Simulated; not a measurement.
The numbers below are computed, except where a source is named.
Cf LV, 44 electrons, occupied as [Kr] 4d8 (the NIST ground configuration). Level of theory: Dirac Kohn-Sham, PBE, spin-unpolarised, spherical densities, point nucleus; open shells are shared between the two j in proportion to 2j + 1 (a radial shooting solver on a logarithmic mesh with Libxc functionals).

Normalised radial functions P(r) = r R(r) (large component), r in bohr:

r	4p1/2	4d3/2
0.00169	0.1333	0.0008
0.001905	0.1485	0.0011
0.002148	0.1657	0.0014
0.002422	0.1851	0.0018
0.002709	0.2056	0.0023
0.003055	0.2303	0.0031
0.003444	0.2583	0.0040
0.003883	0.2898	0.0053
0.004378	0.3253	0.0069
0.004936	0.3651	0.0091
0.005566	0.4094	0.0120
0.006275	0.4585	0.0159
0.007075	0.5124	0.0210
0.007914	0.5669	0.0272
0.008923	0.6291	0.0359
0.01006	0.6945	0.0473
0.01134	0.7615	0.0622
0.01279	0.8278	0.0816
0.01442	0.8902	0.1067
0.01626	0.9443	0.1389
0.01833	0.9849	0.1799
0.02067	1.0053	0.2314
0.02312	0.9995	0.2906
0.02607	0.9587	0.3677
0.02939	0.8743	0.4602
0.03314	0.7389	0.5688
0.03736	0.5479	0.6928
0.04212	0.3008	0.8294
0.0475	0.0036	0.9731
0.05355	-0.3294	1.1149
0.06038	-0.6739	1.2416
0.06753	-0.9758	1.3310
0.07614	-1.2383	1.3762
0.08585	-1.3923	1.3469
0.0968	-1.3942	1.2215
0.1091	-1.2126	0.9839
0.1231	-0.8386	0.6291
0.1387	-0.2946	0.1680
0.1564	0.3624	-0.3684
0.1764	1.0451	-0.9294
0.1973	1.6149	-1.4175
0.2224	2.0617	-1.8367
0.2508	2.2723	-2.0900
0.2828	2.2266	-2.1425
0.3188	1.9603	-1.9968
0.3595	1.5536	-1.6944
0.4053	1.1050	-1.3052
0.457	0.7009	-0.9073
0.5152	0.3928	-0.5644
0.5763	0.2025	-0.3245
0.6498	0.0861	-0.1572
0.7326	0.0309	-0.0654
0.826	0.0092	-0.0230
0.9314	0.0022	-0.0067

4p1/2: eigenvalue -4056.6 eV, 2 radial nodes at r = 0.0476, 0.147 bohr, <r> = 0.266 bohr, 90 % of the charge inside 0.382 bohr. 4d3/2: eigenvalue -3386.4 eV, 1 radial node at r = 0.144 bohr, <r> = 0.282 bohr, 90 % of the charge inside 0.412 bohr.

Cost: the calculation behind this needed 0.1 s of wall time on one thread (processor not recorded).
